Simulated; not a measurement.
Valence configurations of neutral francium (all share [Rn]). Method: Dirac Kohn-Sham, PBE, spin-unpolarised, spherical densities, finite nucleus; open shells fill j = l - 1/2 first; Fermi nuclear charge, rms radius 5.6951 fm; computed with a radial shooting solver on a logarithmic mesh with Libxc functionals. Order these by energy: 6d1; 7p1; 7s0.5 7p0.5; 5f0.5 7s0.5; 7s1; 5f1.

Answer. From the lowest, in eV above it: 7s1 0.000; 7s0.5 7p0.5 0.713; 5f0.5 7s0.5 1.341; 7p1 1.439; 6d1 1.876; 5f1 3.115. NIST lists [Rn] 7s1 as the ground configuration; this level of theory agrees among the configurations tried. The energies are those of spherical spin-averaged densities, not of single terms.

Timing: 6 timed runs behind this took 0.24 to 0.58 s of wall time each (median 0.26 s), on one thread of Arm Neoverse N1. The hosts were shared with other jobs.
